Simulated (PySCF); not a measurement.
Choosing a molecule for a target property.

All species are isolated and taken at one optimised geometry, non-relativistic unless stated; the electronic structure was computed with PySCF and density fitting.

The conformers computed, where there is a choice (atom-mapped SMILES and torsion angles):
- `[CH3:1][CH:2]1[CH2:3][P:4]([CH:5]2[CH2:6][CH2:7][CH2:8]2)[CH2:9]1`: C3–P4–C5–C6 169°
- `[CH3:1][c:2]1[cH:3][cH:4][cH:5][c:6](/[P:7]=[CH:8]\[F:9])[cH:10]1`: C5–C6–P7–C8 126°
- `[CH:1]#[C:2][P@@:3]([CH3:4])(=[CH:5][CH3:6])[CH:7]([CH3:8])[CH3:9]`: C1–C2–P3–C4 -122°, C2–P3–C7–C8 169°
- `[CH2:1]=[CH:2][CH2:3][P@@:4](=[CH2:5])([CH3:6])[C:7](=[CH2:8])[CH3:9]`: C1–C2–C3–P4 103°, C2–C3–P4–C5 161°, C3–P4–C7–C8 89°
- `[CH:1]#[C:2]/[C:3](=[CH:4]/[CH2:5][CH3:6])[CH:7]([CH3:8])[CH3:9]`: C3–C4–C5–C6 -110°, C2–C3–C7–C8 -57°
- `[CH3:1][CH2:2][C:3]1=[CH:4][CH:5]=[CH:6][C:7]1([CH3:8])[CH3:9]`: C1–C2–C3–C4 0°
- `[CH2:1]=[CH:2][CH:3]1[CH:4]=[CH:5][P:6]([C:7]([CH3:8])=[O:9])[CH:10]=[CH:11]1`: C1–C2–C3–C4 -120°, C5–P6–C7–C8 -50°

Question: Wanted: dipole moment between 0.7 D and 1.2 D (PBE0/pcSseg-1) and HOMO energy below -6 eV (PBE0/pcSseg-1), at GFN2-xTB geometries. Which candidate meets both?
A. `CC1CP(C2CCC2)C1`
B. `C#C[P@@](C)(=CC)C(C)C`
C. `Cn1nccn1`
D. `C=CC[P@@](=C)(C)C(=C)C`
E. `Cc1cccc(/P=C\F)c1`

Answer: E. Computed values:
```csv
species,dipole moment,HOMO energy
Cn1nccn1,0.56 D,-7.62 eV
Cc1cccc(/P=C\F)c1,0.93 D,-6.87 eV
CC1CP(C2CCC2)C1,1.45 D,-6.33 eV
C#C[P@@](C)(=CC)C(C)C,2.14 D,-5.00 eV
C=CC[P@@](=C)(C)C(=C)C,3.22 D,-5.15 eV
```

Question: Wanted: HOMO–LUMO gap below 5.4 eV (PBE0/pcSseg-1) and smallest rotational constant below 0.8 GHz (GFN2-xTB), at GFN2-xTB geometries. Which candidate meets both?
A. `C#C/C(=C/CC)C(C)C`
B. `C=CC1C=CP(C(C)=O)C=C1`
C. `CCC1=CC=CC1(C)C`
D. `C#C[P@@](C)(=CC)C(C)C`
E. `c1cnn(n1)C`
F. `CC1=CC(/P=C\F)=CC=C1`
G. `CC1CP(C2CCC2)C1`

Answer: F. Computed values:
```csv
species,HOMO–LUMO gap,smallest rotational constant
C#C[P@@](C)(=CC)C(C)C,4.85 eV,0.943 GHz
CC1=CC(/P=C\F)=CC=C1,5.27 eV,0.640 GHz
C=CC1C=CP(C(C)=O)C=C1,5.51 eV,0.527 GHz
CCC1=CC=CC1(C)C,5.68 eV,1.090 GHz
C#C/C(=C/CC)C(C)C,6.19 eV,0.868 GHz
CC1CP(C2CCC2)C1,7.15 eV,0.722 GHz
c1cnn(n1)C,7.64 eV,2.841 GHz
```

Run times: 8 timed runs behind this (PBE0/pcSseg-1 NMR shielding; inputs of 11 to 24 atoms) needed 12 s to 2.4 min of wall time each (median 69 s), on one thread of various AMD EPYC, Arm Neoverse and Intel Xeon processors (where recorded). Some hosts were shared, so the times are rough.
